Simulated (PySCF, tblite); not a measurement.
Isomers of C6H7NO2Si. Computed values, GFN2-xTB/tblite, gas phase, harmonic and unscaled. Against measured fundamentals such values can be off by several per cent, at times by over 20. Modes of hydrogen on silicon can be 10 to 20 % off. One conformer each.

Electronic energies: PBE0/pcSseg-1 single points on the GFN2-xTB geometries (PySCF, gas phase).

| SMILES | electronic energy, lowest = 0 (kcal/mol) |
| --- | --- |
| C#CC[Si@](C)(C#N)C(=O)O | 11.9 |
| N#CC[C@@H]([SiH3])C(=C=O)C=O | 28.3 |
| C=C1O[Si@@H](C#N)C=C[C@@H]1O | 0.0 |

Q: How do GFN2-xTB zero-point energies change the relative energies?

A: 
```tsv
SMILES	ZPE (kcal/mol)	of it from modes above 1550 cm⁻¹	electronic (kcal/mol)	with ZPE, lowest = 0 (kcal/mol)	lowest mode (cm⁻¹)	rings
C=C1O[Si@@H](C#N)C=C[C@@H]1O	73.5	38.6	0.0	0.0	81	1
C#CC[Si@](C)(C#N)C(=O)O	71.5	40.3	11.9	10.0	23	0
N#CC[C@@H]([SiH3])C(=C=O)C=O	70.1	35.4	28.3	24.9	33	0
```

The zero-point energies span 3.4 kcal/mol, from `N#CC[C@@H]([SiH3])C(=C=O)C=O` to `C=C1O[Si@@H](C#N)C=C[C@@H]1O`. The order is unchanged.

Q: And how do the electronic energies of GFN2-xTB itself compare?

A: `C=C1O[Si@@H](C#N)C=C[C@@H]1O` 0.0; `C#CC[Si@](C)(C#N)C(=O)O` 51.4; `N#CC[C@@H]([SiH3])C(=C=O)C=O` 14.2 kcal/mol, lowest = 0. Against the energies above, taken from the same isomer `C=C1O[Si@@H](C#N)C=C[C@@H]1O`, the largest difference is 39.5 kcal/mol.

Wall-clock times with 17 atoms in the input: PBE0/pcSseg-1 NMR shielding in PySCF (3 runs), 28 to 78 s each. They ran on one thread of various Arm Neoverse and Intel Xeon processors. Each time covers all that its run computed. The hosts were shared with other jobs, which can slow a run.
